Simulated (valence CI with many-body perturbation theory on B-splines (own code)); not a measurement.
**Energy levels of Md20+**

Computed by valence CI with perturbative core correlation (CI+MBPT): three valence electrons over a frozen Dirac-Fock core [Xe] 4f14 5d10, radial functions for each j: 8 s, 8 p, 9 d, 9 f, 6 g, 3 h, 2 i, with the one-electron correlation potential Σ1 (screened to all orders), the two-electron term Σ2, the three-electron term Σ3, Breit, model QED; selected single and double excitations, second order for the rest, scaled by the run's own slope (own B-spline code, finite nucleus).

No measured levels were compared; by estimate terms of the open shell hold to a few per cent of their energy, and close levels can change places; configurations with another count of f electrons can be misplaced by thousands of cm⁻¹. Core correlation moves these levels by up to 11000 cm⁻¹, and in measured spectra 5 to 20 % of such shifts remained as error; rates that hang on mixing are uncertain with them.

Levels 1 to 45 of 68, with energies above the lowest level, (5f5/2 6s^2) J=5/2. "Leading %" is the weight of the configuration and term that name the level; weights of strongly mixed levels are sums over their largest components and can fall short. In the jj column 3d3/2^4 stands for four electrons in 3d with j = 3/2. Lifetimes count E1, E2, E3, M1 and M2 decay at the calculated energies, and are blank where another channel may lead or the interval is too uncertain; long ones can be off by a factor of two.

```csv
No.,Configuration,Term,J,E (cm⁻¹),Leading %,Lifetime,Leading jj,Second component
1,5f6s²,²F°,5/2,0,99,,5f5/2 6s^2 (99 %),
2,5f6s²,²F°,7/2,29077,99,3.51 ms,5f7/2 6s^2 (99 %),
3,6s²6p,²P°,1/2,123080,99,1.22 ms,6s^2 6p1/2 (99 %),
4,5f²6s,⁴H,7/2,132360,88,9.37 μs,5f5/2^2 6s (97 %),11 % 5f²6s ²G
5,5f²6s,⁴H,9/2,139290,61,2.93 μs,5f5/2^2 6s (89 %),21 % 5f²6s ²H
6,5f²6s,⁴F,3/2,143480,82,399 ns,5f5/2^2 6s (90 %),16 % 5f²6s ²D
7,5f²6s,⁴F,5/2,148870,63,544 ns,5f5/2^2 6s (84 %),19 % 5f²6s ²D
8,5f²6s,⁴H,11/2,161200,91,2.98 ms,5f5/2 5f7/2 6s (95 %),8 % 5f²6s ²H
9,5f²6s,⁴H,9/2,164910,32,507 ns,5f5/2 5f7/2 6s (92 %),28 % 5f²6s ²G
10,5f²6s,⁴F,7/2,165590,86,1.55 μs,5f5/2 5f7/2 6s (98 %),10 % 5f²6s ²G
11,5f²6s,²H,9/2,173000,61,1.15 μs,5f5/2 5f7/2 6s (94 %),26 % 5f²6s ⁴F
12,5f²6s,²F,5/2,174950,42,303 ns,5f5/2 5f7/2 6s (84 %),34 % 5f²6s ⁴F
13,5f²6s,²G,7/2,176040,54,373 ns,5f5/2 5f7/2 6s (92 %),31 % 5f²6s ²F
14,5f²6s,⁴P,1/2,176850,80,15.5 μs,5f5/2^2 6s (81 %),13 % 5f²6s ²S
15,5f²6s,⁴H,13/2,177780,82,9.01 ms,5f5/2 5f7/2 6s (54 %),18 % 5f²6s ²I
16,5f²6s,⁴P,3/2,187450,63,329 ns,5f5/2 5f7/2 6s (92 %),24 % 5f²6s ²D
17,5f²6s,⁴P,5/2,187750,48,1.16 μs,5f5/2 5f7/2 6s (99 %),36 % 5f²6s ²F
18,5f²6s,²I,11/2,189770,50,14.2 ms,5f5/2 5f7/2 6s (88 %),47 % 5f²6s ²H
19,5f²6s,⁴P,3/2,195480,33,165 ns,5f5/2 5f7/2 6s (82 %),33 % 5f²6s ²D
20,5f²6s,²G,9/2,197920,49,267 ns,5f7/2^2 6s (97 %),44 % 5f²6s ⁴F
21,5f²6s,²I,13/2,203790,82,2.37 ms,5f7/2^2 6s (54 %),18 % 5f²6s ⁴H
22,5f²6s,²P,1/2,205880,85,3.58 μs,5f5/2 5f7/2 6s (89 %),11 % 5f²6s ⁴P
23,5f²6s,²F,7/2,207900,68,639 ns,5f7/2^2 6s (94 %),25 % 5f²6s ²G
24,5f²6s,²I,11/2,209160,49,1.58 ms,5f7/2^2 6s (83 %),45 % 5f²6s ²H
25,5f²6s,²D,5/2,216680,49,143 ns,5f7/2^2 6s (98 %),41 % 5f²6s ⁴P
26,5f²6s,²P,3/2,226820,69,47.9 ns,5f7/2^2 6s (82 %),25 % 5f²6s ²D
27,5f6s6p,⁴G,5/2,246660,65,2.57 ns,5f5/2 6s 6p1/2 (99 %),15 % 5f6s6p ²F
28,5f²6s,²S,1/2,257950,82,379 ns,5f7/2^2 6s (90 %),9 % 5f²6s ²P
29,5f6s6p,⁴G,7/2,264190,46,285 ps,5f5/2 6s 6p1/2 (93 %),14 % 5f6s6p ²G
30,5f6s6p,⁴F,3/2,270110,53,286 ps,5f5/2 6s 6p1/2 (97 %),33 % 5f6s6p ²D
31,5f6s6p,²D,5/2,271790,25,247 ps,5f5/2 6s 6p1/2 (94 %),23 % 5f6s6p ⁴D
32,5f6s6p,⁴D,7/2,280350,41,1.72 ns,5f7/2 6s 6p1/2 (96 %),25 % 5f6s6p ⁴F
33,5f³,⁴I°,9/2,287060,71,378 ns,5f5/2^3 (92 %),25 % 5f³ ²H°
34,5f6s6p,⁴G,9/2,297900,35,273 ps,5f7/2 6s 6p1/2 (98 %),35 % 5f6s6p ²G
35,5f6s6p,²D,5/2,302500,41,247 ps,5f7/2 6s 6p1/2 (94 %),38 % 5f6s6p ²F
36,5f6s6p,²G,7/2,304570,50,213 ps,5f7/2 6s 6p1/2 (96 %),25 % 5f6s6p ²F
37,5f³,⁴F°,3/2,305690,42,43.2 ns,5f5/2^3 (91 %),36 % 5f³ ²D°
38,5f³,⁴I°,11/2,310180,91,819 ns,5f5/2^2 5f7/2 (97 %),8 % 5f³ ²H°
39,5f³,⁴G°,5/2,317840,50,158 ns,5f5/2^3 (83 %),22 % 5f³ ²F°
40,5f³,²G°,9/2,322110,35,141 ns,5f5/2^2 5f7/2 (91 %),24 % 5f³ ²H°
41,5f³,⁴I°,13/2,324980,67,543 ns,5f5/2^2 5f7/2 (70 %),28 % 5f³ ²K°
42,5f³,⁴S°,3/2,327380,45,65.5 ns,5f5/2^2 5f7/2 (95 %),27 % 5f³ ⁴F°
43,5f³,⁴F°,5/2,327950,62,93.0 ns,5f5/2^2 5f7/2 (94 %),23 % 5f³ ⁴G°
44,5f³,²G°,7/2,329580,50,110 ns,5f5/2^2 5f7/2 (96 %),32 % 5f³ ⁴F°
45,5f³,²K°,15/2,335580,41,2.99 μs,5f5/2^2 5f7/2 (69 %),40 % 5f³ ⁴I°
```

The ionisation energy to 6s² ¹S0 of the next ion comes out as 425.93 eV (NIST: 438 ± 22 eV (theoretical)). All 68 levels together are meant to be complete up to 383840 cm⁻¹.

The calculation behind this took 3 min on one thread of Intel Xeon at 2.3 GHz. The host was shared with other jobs, which can slow a run.
